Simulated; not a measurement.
Two isomers of C2H8OSi2: A = `C=C[SiH2][SiH2]O`, B = `C=CO[SiH2][SiH3]`.

Computed with an electronic-structure code on PBE0-D4/def2-TZVP structures; ΔE is electronic, products minus reactants. CCSD(T)/CBS is the MP2 limit (def2-TZVPP, def2-QZVPP) plus CCSD(T) − MP2 in def2-TZVPP, frozen cores. DFT in def2-TZVPP. B3LYP here is the variant with VWN-RPA as its local correlation; programs differ in this. One conformer a species, not always the lowest.

Question: Which is lower in electronic energy at CCSD(T)/CBS, and by how much? (An estimate is asked.)

Answer: the program gave: A, by 15.3 kcal/mol.

Question: Give E(B) − E(A) in kcal/mol with PBE0-D4, B3LYP, CCSD(T)/def2-TZVPP, PBE-D4, CCSD/def2-TZVPP, HF/def2-TZVPP, ωB97M-V. (Best estimate.)

Answer: The calculation gave: PBE0-D4 13.3, B3LYP 12.3, CCSD(T)/def2-TZVPP 14.4, PBE-D4 12.4, CCSD/def2-TZVPP 14.4, HF/def2-TZVPP 12.7, ωB97M-V 13.8. None reverses the order clearly.

Largest T1 diagnostic: 0.013.

From PBE to PBE0 (25 % exact exchange), in def2-TZVPP and without D4, E(B) − E(A) moves by +0.9 kcal/mol. In def2-TZVPP, CCSD(T) changes the Hartree–Fock value by +1.7 kcal/mol (the triples alone add −0.0 kcal/mol) and MP2 changes it by +3.1 kcal/mol.

Wall-clock times of runs on species here (13 atoms): PBE-D4/def2-TZVPP single point (2 runs), 1.8 to 3.3 s each; PBE0-D4/def2-TZVP vibrational analysis, 3.8 min. They ran on 4 threads of Arm Neoverse V1 or Intel Xeon 6975P-C. The hosts were shared, so the times are rough. The program was a development build.
